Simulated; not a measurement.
A nucleus of charge 88.75 with 87 electrons, 87 electrons, occupied as [Rn] 7s1. Method: Dirac Kohn-Sham, PBE, spin-unpolarised, spherical densities, point nucleus; computed with a radial shooting solver on a logarithmic mesh with Libxc functionals.

Radial electron density D(r) = 4 pi r^2 rho(r):

| r (bohr) | D(r) (e/bohr) |
|---|---|
| 0.0005639 | 8.683 |
| 0.0006617 | 10.89 |
| 0.0007765 | 13.61 |
| 0.000904 | 16.76 |
| 0.001061 | 20.79 |
| 0.001245 | 25.67 |
| 0.001461 | 31.51 |
| 0.001701 | 38.04 |
| 0.001996 | 46.04 |
| 0.002342 | 55.21 |
| 0.002749 | 65.51 |
| 0.003225 | 76.77 |
| 0.003755 | 88.06 |
| 0.004406 | 100.1 |
| 0.005171 | 111.6 |
| 0.006068 | 121.7 |
| 0.007064 | 129.2 |
| 0.00829 | 134.0 |
| 0.009729 | 135.1 |
| 0.01142 | 132.6 |
| 0.0134 | 127.6 |
| 0.0156 | 122.3 |
| 0.0183 | 118.9 |
| 0.02148 | 120.5 |
| 0.02521 | 128.8 |
| 0.02934 | 141.9 |
| 0.03443 | 157.4 |
| 0.04041 | 168.3 |
| 0.04742 | 169.3 |
| 0.05565 | 159.3 |
| 0.06478 | 145.6 |
| 0.07603 | 136.7 |
| 0.08922 | 141.2 |
| 0.1047 | 155.1 |
| 0.1219 | 163.8 |
| 0.143 | 154.5 |
| 0.1678 | 128.2 |
| 0.197 | 103.8 |
| 0.2312 | 98.90 |
| 0.2691 | 109.3 |
| 0.3158 | 115.5 |
| 0.3706 | 101.8 |
| 0.4349 | 74.30 |
| 0.5063 | 51.29 |
| 0.5941 | 39.13 |
| 0.6972 | 34.82 |
| 0.8182 | 30.15 |
| 0.9601 | 22.85 |
| 1.118 | 16.07 |
| 1.312 | 11.31 |
| 1.539 | 8.628 |
| 1.806 | 6.577 |
| 2.103 | 4.610 |
| 2.468 | 2.761 |
| 2.896 | 1.494 |
| 3.398 | 0.8067 |
| 3.988 | 0.4566 |
| 4.643 | 0.2557 |
| 5.448 | 0.1170 |
| 6.394 | 0.04064 |
| 7.503 | 0.009869 |
| 8.735 | 0.001739 |
| 10.25 | 0.0001756 |

D(r) has 4 maxima, at r = 0.00942, 0.0445, 0.123, 0.308 bohr, and minima at 0.0191, 0.0785, 0.220 bohr, inside which lie 2.06, 10.97, 30.09 electrons.

The calculation behind this needed 0.26 s of wall time on one thread (processor not recorded).
